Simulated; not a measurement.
Two structures of CH$_{4}$F$_{4}$Si, closed shell, reached by relaxing down either side of one saddle point (PBE0-D4/def2-TZVP). Energies are electronic, without zero-point energy. Computed with an electronic-structure code (basis: def2-TZVPP and def2-QZVPP); correlated methods freeze the cores. Extrapolation: Hartree–Fock as exp(−7.88 √X), correlation as X^−2.97. First:

```json
{"atom": "Si1", "x (Å)": "-0.8201", "y (Å)": "0.9232", "z (Å)": "-1.6972"}
{"atom": "F2", "x (Å)": "0.6908", "y (Å)": "1.0410", "z (Å)": "-1.3191"}
{"atom": "F3", "x (Å)": "-0.9526", "y (Å)": "0.2426", "z (Å)": "-3.0967"}
{"atom": "F4", "x (Å)": "-1.5652", "y (Å)": "0.0625", "z (Å)": "-0.6283"}
{"atom": "F5", "x (Å)": "-1.4540", "y (Å)": "2.3497", "z (Å)": "-1.7494"}
{"atom": "H6", "x (Å)": "1.4751", "y (Å)": "-0.3416", "z (Å)": "1.0493"}
{"atom": "C7", "x (Å)": "0.8208", "y (Å)": "-0.9235", "z (Å)": "1.6979"}
{"atom": "H8", "x (Å)": "0.0293", "y (Å)": "-0.2833", "z (Å)": "2.0866"}
{"atom": "H9", "x (Å)": "1.3993", "y (Å)": "-1.3301", "z (Å)": "2.5270"}
{"atom": "H10", "x (Å)": "0.3765", "y (Å)": "-1.7404", "z (Å)": "1.1299"}
```

Second:

Si1  (-0.924, 0.232, -0.429)
F2  (2.651, 0.471, -0.661)
F3  (0.121, 0.271, -1.637)
F4  (-2.173, -0.565, -0.965)
F5  (-1.376, 1.723, -0.197)
H6  (1.932, 0.427, -1.243)
C7  (-0.177, -0.522, 1.053)
H8  (-0.871, -0.482, 1.895)
H9  (0.739, 0.009, 1.322)
H10  (0.077, -1.566, 0.862)
(Å)

Task: Which bonds change from the first to the second?

Result: SiF₄ ([F][Si]([F])([F])[F]) + CH₄ → CH₃F₃Si ([CH3][Si]([F])([F])[F]) + HF; bonds formed: Si1–C7, F2–H6; bonds broken: Si1–F2, H6–C7.

Task: Give the saddle point's structure and its height above each. (An estimate is asked for; the value comes from the calculation.)

Result: By the calculation: 71.20 kcal/mol above the first and 42.93 kcal/mol above the second (CCSD(T) at an estimated basis limit (MP2 extrapolated from triple and quadruple zeta, plus CCSD(T) − MP2 in triple zeta)).
Si1  (-0.494, 0.370, -0.743)
F2  (1.278, 0.868, -0.866)
F3  (-0.360, -0.332, -2.150)
F4  (-1.908, -0.250, -0.304)
F5  (-0.884, 1.898, -0.689)
H6  (1.073, 0.185, 0.104)
C7  (0.302, -0.527, 0.914)
H8  (-0.334, -0.079, 1.675)
H9  (1.313, -0.576, 1.352)
H10  (0.013, -1.556, 0.707)
(Å)

No T1 diagnostic of these runs exceeds 0.012.

Labels in which every atom is bracketed show which atoms are joined, not bond orders.

For scale, one of the runs: CCSD(T)/def2-TZVPP, 253 basis functions, launched by `dft run in.yaml --threads 8 --pin off --events-out ev --progress --plain --max-ram 19148MiB`. Hardware: 8 CPU threads of an Intel Xeon, shared host. Wall time 3.4 min; peak host memory 6.2 GiB.
